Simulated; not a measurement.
Results of a calculation; reference values are marked as such.
Bi12+, 71 electrons, occupied as [Kr] 4d10 4f14 5s2 5p(1/2: 1, 3/2: 4) 5d(3/2: 4, 5/2: 0) (not the ground configuration).

Code: a radial shooting solver on a logarithmic mesh with Libxc functionals. Model: Dirac Kohn-Sham, relativistic LDA (MacDonald-Vosko exchange, VWN5 correlation), spin-unpolarised, spherical densities, finite nucleus; Fermi nuclear charge, rms radius 5.5211 fm.

Energy parts (Ry):
| part | energy |
|---|---|
| total | -42941.1936 |
| kinetic | 49953.8223 |
| electron-nucleus | -107598.8161 |
| Hartree | 15367.2345 |
| exchange-correlation | -663.4342 |

Orbitals (lengths in bohr, moments of r in powers of bohr; <r^-3> diverges for s and p1/2):
| orbital | occ. | eigenvalue (Ry) | <r^2> | <r^-3> | small-component weight |
|---|---|---|---|---|---|
| 1s1/2 | 2 | -6615.594 | 0.0003497 | - | 9.97e-02 |
| 2s1/2 | 2 | -1202.503 | 0.005233 | - | 2.31e-02 |
| 2p1/2 | 2 | -1157.356 | 0.003672 | - | 2.32e-02 |
| 2p3/2 | 4 | -989.2794 | 0.004848 | 24180 | 2.04e-02 |
| 3s1/2 | 2 | -302.6431 | 0.03384 | - | 7.79e-03 |
| 3p1/2 | 2 | -281.9890 | 0.03067 | - | 7.75e-03 |
| 3p3/2 | 4 | -244.2943 | 0.03696 | 5745 | 6.92e-03 |
| 3d3/2 | 4 | -210.0906 | 0.02808 | 1014 | 6.82e-03 |
| 3d5/2 | 6 | -202.0443 | 0.02979 | 823.7 | 6.60e-03 |
| 4s1/2 | 2 | -81.67344 | 0.1612 | - | 2.71e-03 |
| 4p1/2 | 2 | -72.63707 | 0.1629 | - | 2.62e-03 |
| 4p3/2 | 4 | -63.29364 | 0.1935 | 1431 | 2.30e-03 |
| 4d3/2 | 4 | -48.47699 | 0.1990 | 230.5 | 2.10e-03 |
| 4d5/2 | 6 | -46.71692 | 0.2093 | 182.9 | 2.02e-03 |
| 4f5/2 | 6 | -27.36770 | 0.2221 | 41.35 | 1.67e-03 |
| 4f7/2 | 8 | -26.95640 | 0.2278 | 39.17 | 1.64e-03 |
| 5s1/2 | 2 | -26.66330 | 0.7231 | - | 8.12e-04 |
| 5p1/2 | 1 | -23.35720 | 0.7960 | - | 7.40e-04 |
| 5p3/2 | 4 | -21.27673 | 0.9286 | 321.9 | 6.54e-04 |
| 5d3/2 | 4 | -16.26438 | 1.169 | 44.03 | 5.24e-04 |
| 5d5/2 | 0 | -15.93006 | 1.217 | 35.17 | 5.07e-04 |

The highest occupied level is 5d3/2 at -221.29 eV. Summed over all electrons, <r^2> = 17.87 bohr^2, which gives a Langevin (diamagnetic) susceptibility term of -14.2 x 10^-6 cm^3/mol. The density falls to 0.001 e/bohr^3 at r = 2.22 bohr.

The run behind this needed 0.22 s of wall time on one thread (processor not recorded).
